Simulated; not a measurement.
**Molecular dynamics of BF₃H₄Si**

Input file:

```yaml
crystal:
  periodic: [false, false, false]
  atoms:
    - { symbol: B, position_ang: [-0.406455, 0.411023, -0.935053] }
    - { symbol: F, position_ang: [0.952318, 1.310403, -1.204718] }
    - { symbol: F, position_ang: [-0.489153, -0.492521, -1.910969] }
    - { symbol: F, position_ang: [-1.415863, 1.258146, -0.737086] }
    - { symbol: H, position_ang: [0.929114, 0.681791, -0.286221] }
    - { symbol: Si, position_ang: [0.11891, -0.583664, 0.966485] }
    - { symbol: H, position_ang: [0.240566, 0.294166, 2.163987] }
    - { symbol: H, position_ang: [-1.174788, -1.32136, 1.018435] }
    - { symbol: H, position_ang: [1.245351, -1.557984, 0.925039] }
magnetization:
  spin_polarized: true
basis:
  gaussian: { orbitals: def2-SVP }
hamiltonian:
  xc: b3lyp
  dispersion: d4
md:
  timestep: 0.5
  n_steps: 198
  ensemble: nve
  temperature: 300.0
  initial_velocities: maxwell_boltzmann
  seed: 10547
```

Run as:

```bash
$ dft run input.yaml --threads 2 --pin off --max-ram 3072MiB --backend cpu --events-out ev --progress --plain --runs-dir out
```

It starts at the highest image of a converged band. Of that band: Neighbouring images differ by up to 2.4 eV, so the band resolves the path poorly. A vibrational analysis at the climbing image gives one clearly imaginary mode, 1119i cm⁻¹: a first-order saddle point.

Output, in part (step lines, the closing report, with atoms numbered from 0):

```
md step     0: t =     0.00 fs  T =   300.0 K  F+E_penalty+E_count = -16763.08786683 eV  E_kin = 0.271446 eV  conserved = -16762.81642083 eV  (27 SCF iters)
[... lines left out ...]
Total energy: -16765.15068506 eV, -616.1079238488 hartree
Atom 0 at    -0.362675     1.140794    -1.915364 Å, force    -0.999865    -4.358458     2.910870 eV/Å
Atom 1 at     0.491572     1.913837    -2.469542 Å, force     0.140655     1.392981    -0.399827 eV/Å
Atom 2 at    -0.367884    -0.186661    -2.288865 Å, force    -0.251531     2.161369    -0.052262 eV/Å
Atom 3 at    -1.050899     1.317474    -0.732406 Å, force     1.119272     0.774316    -2.414706 eV/Å
Atom 4 at     1.631422    -1.412924     2.331137 Å, force    -0.521261     0.133016     0.282475 eV/Å
Atom 5 at     0.109859    -1.394458     2.265641 Å, force     0.334666    -0.008320    -0.321322 eV/Å
Atom 6 at    -0.484601    -0.051338     2.504704 Å, force     0.208933     0.172401     0.005168 eV/Å
Atom 7 at    -0.122834    -1.688066     0.773100 Å, force    -0.290528    -0.280579     0.881361 eV/Å
Atom 8 at    -0.481443    -2.243056     3.401293 Å, force     0.259658     0.013275    -0.891757 eV/Å
Dipole moment:    -0.042891     0.147112    -0.109593 e Å
```

The steps, from the saved trajectory:

```
time (fs)  T (K)  potential energy less start (eV)  conserved less start (meV/atom)
      0.0    300                             0.000                             0.00
      3.0    191                             0.099                             0.09
      6.0    179                             0.109                             0.03
      9.0    109                             0.173                             0.07
     12.0    106                             0.177                             0.10
     15.0    270                             0.027                             0.04
     18.0    467                            -0.150                             0.17
     21.0   1115                            -0.738                            -0.09
     24.0   1465                            -1.053                             0.10
     27.0   1830                            -1.388                            -0.41
     30.0   1305                            -0.908                             0.18
     33.0   1708                            -1.275                            -0.14
     36.0   2314                            -1.824                            -0.23
     39.0   2182                            -1.704                            -0.06
     42.0   1822                            -1.375                             0.17
     45.0   2291                            -1.802                            -0.11
     48.0   2493                            -1.985                            -0.01
     51.0   2563                            -2.049                            -0.14
     54.0   2324                            -1.830                             0.11
     57.0   2597                            -2.079                             0.02
     60.0   3047                            -2.488                            -0.23
     63.0   2535                            -2.022                             0.02
     66.0   2113                            -1.640                             0.07
     69.0   2223                            -1.739                             0.05
     72.0   2591                            -2.074                            -0.07
     75.0   2661                            -2.138                            -0.18
     78.0   2326                            -1.832                             0.17
     81.0   2807                            -2.270                            -0.18
     84.0   2766                            -2.232                            -0.12
     87.0   2158                            -1.680                             0.12
     90.0   2069                            -1.600                             0.05
     93.0   2258                            -1.771                             0.01
     96.0   2573                            -2.057                            -0.07
     99.0   2578                            -2.063                            -0.13
```

The run went to its last step. The conserved energy stayed within 0.41 meV per atom of its start (net change -0.13 meV per atom), so the integration is sound. The system heated up, since it started high on the potential surface and ran downhill. A run of 0.099 ps of so small a system gives no equilibrium averages. The orbitals stay closed-shell, which can raise the energy where a bond breaks towards radicals; this wasn't checked here.

The step under study would form B1–Si6, F2–H5 and break B1–F2, H5–Si6. These pairs go: B1–Si6 2.21 → 4.91 Å, F2–H5 1.11 → 5.95 Å, B1–F2 1.65 → 1.28 Å, H5–Si6 1.96 → 1.52 Å. In the last frame they stand as before the step (other bonds may differ from the relaxed reactants and products). It ends as BF3 + H4Si. Pairs count as bonded within 1.25 times the sum of covalent radii (0.12 Å more for H–H).

Last frame:

```xyz
9
Properties=species:S:1:pos:R:3
B -0.363 1.141 -1.915
F 0.492 1.914 -2.470
F -0.368 -0.187 -2.289
F -1.051 1.317 -0.732
H 1.631 -1.413 2.331
Si 0.110 -1.395 2.266
H -0.485 -0.051 2.505
H -0.123 -1.688 0.773
H -0.481 -2.243 3.401
```

Run time: 9.4 min on 2 threads of Arm Neoverse V2, on a shared host, peak memory 0.26 GiB.
